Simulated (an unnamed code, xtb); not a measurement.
One start relaxed at several levels (xtb for GFN2-xTB, else the unnamed code in def2-TZVP; the unnamed code runs restricted): CrO2F2, start shape: square pyramidal with the centre at the apex.

```xyz
5

Cr     0.2219     0.4064     0.4567
F     -0.1313     1.1783    -1.3318
F     -1.7404     0.1675     0.3497
O      0.0677    -1.3519     1.0540
O      1.5822    -0.4004    -0.5287
```
Charge 0, spin multiplicity 1.

The start has about Cs symmetry, which a relaxation tends to keep; saddle points are then followed down their imaginary modes, and whether a run stops on one can hang on numerical noise. Bonds are judged by distance (1.2 times the sum of covalent radii, 1.32 for bridging hydrogen, 1.5 where pieces are held stiffly; atoms across a flat four-ring of two O, N, S or halogen bridges, and doubly bridged s-block atoms, are not joined).

| level | first stationary point | lowering from it (kcal/mol) | final structure | point group | Cr–F bonds (Å) | Cr–O bonds (Å) | lowest mode (cm⁻¹) | rough cost (core-s, shared machine) |
|---|---|---|---|---|---|---|---|---|
| GFN2-xTB | minimum | 0.0 | formed O–O, centre four-coordinate with largest angles of 153° and 153°, trans F/O, F/O, with a short O···O contact of 1.34 Å (bonds: 2 Cr–F, 2 Cr–O, 1 O–O) | C2v | 1.656 | 1.660 | 179 | - |
| PBE0-D3(BJ) | first-order saddle, 304i cm⁻¹ | 96.4 | same bonds, tetrahedral | C2v | 1.699 | 1.535 | 228 | 200 |

GFN2-xTB: Another start of this set ends 8.49 kcal/mol lower at this level (tetrahedral; C2v).
